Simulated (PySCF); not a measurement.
**Which orbitals make which state**

Species: Zr(OEt)2Cl2, C4H10Cl2O2Zr (singlet state).
Bonds: Zr1–O2, Zr1–O10, Zr1–Cl18, Zr1–Cl19, O2–C3, C3–C4, O10–C11, C11–C12. Hydrogens: H5, H6 on C3; H7, H8, H9 on C4; H13, H14 on C11; H15, H16, H17 on C12.

Method used: PySCF 2.14.0, density-fitted response routines, TDDFT wB97X-D/def2-SVPD, vertical, gas phase, core orbitals frozen in the response, def2 core potentials past Kr. Geometry: PBE0-D3(BJ)/def2-SVP; no solvent, vibrations or thermal averaging. Spin–orbit coupling is left out.

Orbital energies (eV): HOMO-3 -10.94, HOMO-2 -10.51, HOMO-1 -10.49, HOMO -10.46, LUMO 0.58, LUMO+1 0.98, LUMO+2 1.25.

Question: Among the lowest singlets, which states do these configurations lead, and at what energies: HOMO-1→LUMO, HOMO→LUMO, HOMO-2→LUMO?

Answer: 

```tsv
state	leading configuration	weight	Δε (eV)	E (eV)	E − Δε (eV)	f	other configurations
S1	HOMO→LUMO	0.84	11.04	6.31	-4.73	0.0000	H-2→L (8%)
S2	HOMO-2→LUMO	0.77	11.09	6.42	-4.68	0.0043	–
S3	HOMO-1→LUMO	0.73	11.07	6.46	-4.61	0.017	H-2→L+1 (17%)
```

E − Δε runs from -4.73 to -4.61 eV. By orbital difference alone the order would be S1, S3, S2. Δε is the difference of the two orbital energies.

H and L stand for HOMO and LUMO. The other states: S4 6.66 eV, f 0.012, H-2→L+1 (58%), H-1→L (16%), H→L+1 (10%); S5 6.80 eV, f 0.0096, H→L+1 (44%), H-4→L (39%); S6 6.81 eV, f 0.015, H-1→L+1 (56%), H-5→L (29%); S7 6.89 eV, f 0.024, H-3→L (68%), H-5→L+1 (11%); S8 6.90 eV, f 0.013, H-5→L (40%), H-1→L+1 (22%), H-3→L+1 (10%); S9 6.94 eV, f 0.0006, H-2→L+3 (39%), H-4→L+1 (23%), H-2→L+2 (19%); S10 7.11 eV, f 0.024, H-4→L (38%), H→L+1 (21%), H-1→L+3 (20%).

Triplets, Tamm–Dancoff:

```
state  E (eV)  λ (nm)  main configurations (H = HOMO, L = LUMO)
   T1    6.13   202.3                  H-1→L (79%), H-3→L (13%)
   T2    6.20   200.1     H-2→L (42%), H→L (26%), H-1→L+1 (13%)
   T3    6.22   199.5                    H→L (62%), H-2→L (27%)
   T4    6.28   197.4                H→L+1 (63%), H-1→L+3 (10%)
```

Summed over the main configurations (up to three a state, each over 8%) of all 10 singlets, the electron leaves HOMO-2 with weight 2.18, HOMO-1 with weight 1.88, HOMO with weight 1.59 and HOMO-4 with weight 1.00.

The run took 2.3 min (grids of density and orbitals included) on an Arm Neoverse V2 with one thread, shared host with 96 logical CPUs at a one-minute load of 19, and the process peaked at 1.7 GiB of memory.
